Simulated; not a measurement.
Pa V, 87 electrons, occupied as [Rn] 5f1.

All-electron calculation, Dirac Kohn-Sham, PBE, spin-unpolarised, spherical densities, finite nucleus; open shells are shared between the two j in proportion to 2j + 1; Fermi nuclear charge, rms radius 5.6995 fm. Program: a radial shooting solver on a logarithmic mesh with Libxc functionals.

Energy parts (Ry):
| part | energy |
|---|---|
| total | -54567.8563 |
| kinetic | 66355.9914 |
| electron-nucleus | -140149.2314 |
| Hartree | 20160.7522 |
| exchange-correlation | -935.3685 |

Orbitals (lengths in bohr, moments of r in powers of bohr):
orbital,occ.,eigenvalue (Ry),<1/r>
1s1/2,2,-8280.849,120.1
2s1/2,2,-1542.514,30.30
2p1/2,2,-1488.390,30.28
2p3/2,4,-1221.964,22.50
3s1/2,2,-389.9771,11.04
3p1/2,2,-365.0554,10.96
3p3/2,4,-303.8538,8.903
3d3/2,4,-263.6925,8.806
3d5/2,6,-251.1998,8.386
4s1/2,2,-100.6878,4.731
4p1/2,2,-89.43562,4.623
4p3/2,4,-73.57030,3.917
4d3/2,4,-55.45861,3.735
4d5/2,6,-52.53084,3.588
4f5/2,6,-28.75581,3.316
4f7/2,8,-28.00096,3.260
5s1/2,2,-24.31615,2.089
5p1/2,2,-19.97928,1.978
5p3/2,4,-16.27966,1.719
5d3/2,4,-9.89590,1.497
5d5/2,6,-9.34642,1.443
6s1/2,2,-5.94894,0.8982
6p1/2,2,-4.65699,0.8061
6p3/2,4,-3.98535,0.7081
5f5/2,0.428571,-2.80938,0.9492
5f7/2,0.571429,-2.74676,0.9303
6d3/2,0,-2.39953,0.5400
6d5/2,0,-2.32741,0.5239
7s1/2,0,-2.18733,0.4157
7p1/2,0,-1.80663,0.3713
7p3/2,0,-1.64378,0.3408

The highest occupied level is 5f7/2 at -37.372 eV. Summed over all electrons, <r^2> = 47.45 bohr^2, which gives a Langevin (diamagnetic) susceptibility term of -37.6 x 10^-6 cm^3/mol. The electron density at the nucleus is 5.723e+06 e/bohr^3. The density falls to 0.001 e/bohr^3 at r = 3.47 bohr. For comparison, the ionisation energy in NIST's Atomic Spectra Database is 44.3 eV (theoretical). In exact Kohn-Sham theory the highest level is minus the ionisation energy, but local and semilocal functionals leave it too shallow, through self-interaction and a potential that decays too fast; potentials with the right tail come closer.

Beside tabulated values, note that spin-unpolarised runs miss the spin-polarisation part of the exchange energy of open shells.

The run behind this took 0.3 s of wall time on one thread (processor not recorded).
